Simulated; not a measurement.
Born–Oppenheimer molecular dynamics of H6OSSi3 (11 atoms, charge 0, multiplicity 1). It starts at the highest image of a converged band. Of that band: Neighbouring images differ by up to 1.4 eV, so the band resolves the path poorly. A vibrational analysis at the climbing image gives one clearly imaginary mode, 889i cm⁻¹: a first-order saddle point.

Theory: RKS B3LYP-D4/def2-SVP.

| Quantity | Value |
| --- | --- |
| ensemble | NVE (velocity Verlet) |
| time step | 0.5 fs |
| steps asked | 200 |
| starting velocities drawn for | 100 K |
| seed | 2883 |

First frame:

```xyz
11
Properties=species:S:1:pos:R:3
O -1.618 2.053 1.126
Si -0.113 1.540 0.629
Si 0.234 -0.801 0.999
Si 0.923 -1.009 -1.226
S -0.421 0.556 -1.913
H -2.255 1.391 1.425
H 0.273 1.785 -0.938
H 1.116 -1.174 2.146
H -1.095 -1.472 1.149
H 0.660 -2.276 -1.966
H 2.361 -0.650 -1.410
```

**Question.** What does the run give?

**Answer.** The run went to its last step.

| Property | Result |
| --- | --- |
| steps done | 200 |
| time covered | 100 fs |
| mean temperature over the second half | 1099 K |
| spread of the potential energy over the second half | 36.5 meV per atom |
| mean potential energy of the second half above the start | -105.7 meV per atom |

The conserved energy stayed within 0.13 meV per atom of its start (net change -0.062 meV per atom), so the integration is sound. The system heated up, since it started high on the potential surface and ran downhill. A run of 0.1 ps of so small a system gives no equilibrium averages. The orbitals stay closed-shell, which can raise the energy where a bond breaks towards radicals; this wasn't checked here.

**Question.** What happens to the structure?

**Answer.** The step under study would form S5–H7 and break Si2–H7. These pairs go: S5–H7 1.71 → 3.43 Å, Si2–H7 1.63 → 1.63 Å. In the last frame they stand as before the step (other bonds may differ from the relaxed reactants and products). It ends as one piece, H6OSSi3. Pairs count as bonded within 1.25 times the sum of covalent radii (0.12 Å more for H–H). This is one draw of velocities; another would differ in detail.

**Question.** How do temperature and energy run in time?

**Answer.** 
```
time (fs)  T (K)  potential energy less start (eV)  conserved less start (meV/atom)
      0.0    100                             0.000                             0.00
      5.0     79                             0.025                             0.01
     10.0    115                            -0.017                             0.02
     15.0    392                            -0.339                             0.03
     20.0   1030                            -1.082                            -0.05
     25.0   1313                            -1.413                            -0.09
     30.0   1073                            -1.132                            -0.05
     35.0    790                            -0.804                            -0.05
     40.0    674                            -0.667                             0.05
     45.0   1295                            -1.391                            -0.06
     50.0   1676                            -1.834                            -0.08
     55.0   1466                            -1.590                            -0.11
     60.0    570                            -0.546                             0.05
     65.0    700                            -0.698                             0.00
     70.0   1371                            -1.479                            -0.08
     75.0   1513                            -1.645                            -0.07
     80.0   1185                            -1.263                            -0.04
     85.0    755                            -0.761                             0.03
     90.0    890                            -0.919                            -0.03
     95.0   1112                            -1.177                            -0.06
    100.0   1077                            -1.137                            -0.06
```

Run time: 13 min on 2 threads of Arm Neoverse V1, on a shared host, peak memory 0.29 GiB.
